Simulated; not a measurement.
C3H7NSe can be A, `C=C([SeH])CN`, or B, `C[Se]CC=N`.

Program: an electronic-structure code. Geometries: PBE0-D4/def2-TZVP. ΔE: electronic, gas phase. CCSD(T)/CBS adds triple-zeta CCSD(T) − MP2 to the extrapolated MP2 energy (def2 sets, frozen cores). DFT in def2-TZVPP. B3LYP here is the variant with VWN-RPA as its local correlation; programs differ in this. For Se outer-core shells are correlated without core-valence functions, which leaves a few kJ/mol of doubt a bond. Scalar relativity is left out up to krypton. Each species was taken in one conformer, which may not be the lowest.

(1) Which is lower in electronic energy at CCSD(T)/CBS, and by how much? (An estimate is asked.)

(2) Give E(B) − E(A) in kJ/mol with ωB97M-V, CCSD(T)/def2-TZVPP, B2PLYP, r2SCAN-D4, PBE0-D4, B3LYP-D4, PBE-D4. (An estimate is asked.)

Largest T1 diagnostic: 0.010.

Answers

(1) The program gave: B, by 19.8 kJ/mol.

(2) The calculation gave: ωB97M-V -20.9, CCSD(T)/def2-TZVPP -22.6, B2PLYP -21.7, r2SCAN-D4 -18.5, PBE0-D4 -17.6, B3LYP-D4 -19.6, PBE-D4 -18.9. None reverses the order clearly.

Wall-clock times of runs on species here (12 atoms): PBE-D4/def2-TZVPP single point (2 runs), 2.9 to 3.7 s each; CCSD(T)/def2-TZVPP single point (2 runs), 5.1 to 7.2 min each. They ran on 4 threads of Arm Neoverse V1 or Arm Neoverse V2. The hosts were shared with other jobs. The program was a development build.
